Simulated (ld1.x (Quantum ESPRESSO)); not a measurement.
## Pseudopotential generation for plutonium (Pu): ultrasoft, PBE, scalar-relativistic.

- Element: plutonium
- Generator: ld1.x (Quantum ESPRESSO) 7.5
- Type: ultrasoft
- Functional: PBE
- Relativity: scalar-relativistic
- Frozen core: [Xe] 4f14
- Valence charge: 26
- Reference configuration: 5d10 5f6 6s2 6p6 6d0 7s1.75 7p0.25
- Partial waves: 6s (bound): rcut 2.60, rcutus 2.80 bohr; 7s (bound): rcut 2.60, rcutus 2.80 bohr; 6p (bound): rcut 2.30, rcutus 2.95 bohr; 7p (bound): rcut 2.30, rcutus 2.95 bohr; 5d (bound): rcut 0.40, rcutus 0.45 bohr; 6d (bound, empty): rcut 0.40, rcutus 0.45 bohr; 5f (bound): rcut 1.00, rcutus 1.15 bohr; 5f channel at 4 Ry: rcut 1.00, rcutus 1.15 bohr
- Local potential: all-electron potential smoothed inside 0.40 bohr (lloc = -1)
- Core correction: none
- Augmentation charge: PSQ, inside the norm-conserving radii

All-electron outer shells of the reference configuration (PBE, scalar-relativistic, ld1.x):

```tsv
shell	level (eV)	outermost node (bohr)	outermost maximum (bohr)
5s	-337.74	0.36	0.61
5p	-223.39	0.39	0.67
5d	-106.36	0.41	0.76
6s	-49.42	0.75	1.29
6p	-22.79	0.85	1.56
7s	-4.11	1.69	3.47
5f	-2.37	0.42	0.99
6d	-1.62	1.03	2.45
7p	-1.16	2.18	5.11
```

(1) Is a potential produced?

Results:

(1) No. ld1.x (Quantum ESPRESSO) 7.5 stopped with "compute_chi: chi too large beyond r_c": the function χ = (ε − T − V_loc)φ does not vanish beyond the cutoff radius.

Run time: the calculation behind this lasted 0.21 s of wall time on one thread (processor not recorded).
